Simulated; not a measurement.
Reactions of `CB[SiH2]BC`.

Isolated molecules relaxed with PBE0-D4/def2-TZVP; ΔE leaves out vibrations. CBS: MP2 limit from def2 TZ/QZ plus the TZ coupled-cluster correction, frozen cores. This one scheme is used for every species. DFT in def2-TZVPP. Elements past krypton have def2 core potentials. For Te outer-core shells are correlated without core-valence functions, which leaves a few kJ/mol of doubt a bond. One conformer a species, not always the lowest.

```csv
reaction,CCSD(T)/CBS(def2) (kJ/mol)
`CB[SiH2]BC` + NH₃ → `CBN` + `CB[SiH3]`,-152
`CB[SiH2]BC` + `CNC` → `CBN(C)C` + `CB[SiH3]`,-166
`CB[SiH2]BC` + CH₃NH₂ → `CBNC` + `CB[SiH3]`,?
`CB[SiH2]BC` + `CSC(C)F` → `CB[SiH2]SC` + `CBC(C)F`,-105
`CB[SiH2]BC` + `O[SiH2][SiH3]` → `CBO[SiH2][SiH3]` + `CB[SiH3]`,-154
`CB[SiH2]BC` + `CC(C)N` → `CBC(C)C` + `CB[SiH2]N`,?
`CB[SiH2]BC` + `OCO` → `CBOCO` + `CB[SiH3]`,-155
`CB[SiH2]BC` + `C[SiH2]C[SiH2]Cl` → `CB[SiH2][SiH2]Cl` + `CBC[SiH2]C`,-33
`CB[SiH2]BC` + `C=CCl` → `CB[SiH3]` + `CB/C=C/Cl`,-45
`CB[SiH2]BC` + H₂Te → `CB[TeH]` + `CB[SiH3]`,?
```

Q: Fill in the missing values. (Estimate.)

A: The calculation gave: `CB[SiH2]BC` + CH₃NH₂ → `CBNC` + `CB[SiH3]`: -164.3 kJ/mol; `CB[SiH2]BC` + `CC(C)N` → `CBC(C)C` + `CB[SiH2]N`: -108.8 kJ/mol; `CB[SiH2]BC` + H₂Te → `CB[TeH]` + `CB[SiH3]`: -93.9 kJ/mol.

Largest T1 diagnostic: 0.013, for `CB[TeH]`.

Wall-clock times of runs on species here: PBE0-D4/def2-TZVP vibrational analysis (17 runs), 1.5 s to 4.8 min each. They ran on 2 to 4 threads of various AMD EPYC, Arm Neoverse and Intel Xeon processors (where recorded), plus one NVIDIA H100 GPU for 2 of the runs. Some shared hosts and GPUs; development build.
